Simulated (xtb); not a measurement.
4,5-dihydro-1,3-oxazol-2-ylsilane (C3H7NOSi), SMILES [SiH3]C1=NCCO1. All values are semi-empirical tight-binding results from xtb (GFN2-xTB unless named), good for trends rather than for accurate numbers. The structure is a stationary point at GFN2-xTB. One conformer was computed; it need not be the lowest.

Optimised geometry:

Bond lengths (Å): Si1–C2 1.884, Si1–H7 1.464, Si1–H8 1.465, Si1–H9 1.458, C2–N3 1.263, C2–O6 1.357, N3–C4 1.448, C4–C5 1.548, C4–H10 1.092, C4–H11 1.092, C5–O6 1.427, C5–H12 1.093, C5–H13 1.093. Angles (°): C2–Si1–H7 107.6, C2–Si1–H8 107.7, C2–Si1–H9 107.8, H7–Si1–H8 109.7, H7–Si1–H9 112.0, H8–Si1–H9 111.8, Si1–C2–N3 125.8, Si1–C2–O6 117.2, N3–C2–O6 117.0, C2–N3–C4 108.4, N3–C4–C5 103.9, N3–C4–H10 109.3, N3–C4–H11 109.3, C5–C4–H10 112.9, C5–C4–H11 112.9, H10–C4–H11 108.4, C4–C5–O6 103.7, C4–C5–H12 113.1, C4–C5–H13 113.0, O6–C5–H12 108.6, O6–C5–H13 108.6, H12–C5–H13 109.4, C2–O6–C5 107.0.
Charge 0, spin multiplicity 1.

Estimate the properties. (Estimate from the structure and the level; the computed values follow.)


The orbital gap is 4.07 eV and the dipole moment comes out as 1.17 D. The zero-point energy is 58.4 kcal/mol and the G − E(el) at 298.15 K (modified RRHO) is 38.7 kcal/mol. The static polarisability (D4 model) is 73.8 bohr³. The solvation energy, GFN2-xTB/ALPB(water) is -2.0 kcal/mol and the solvation energy, GFN2-xTB/ALPB(benzene) comes out as -4.3 kcal/mol.

Give the atomic charges and the Wiberg bond orders between heavy atoms. (The exact figures need the calculation; the answer reports its results.)

charges (e) Si1 0.44, C2 0.13, N3 -0.31, C4 0.02, C5 0.08, O6 -0.30, H7 -0.07, H8 -0.07, H9 -0.07, H10 0.04, H11 0.04, H12 0.03, H13 0.03. Bond orders Si1–C2 0.83, C2–N3 1.81, N3–C4 1.02, C4–C5 0.98, C2–O6 1.10, C5–O6 0.96.
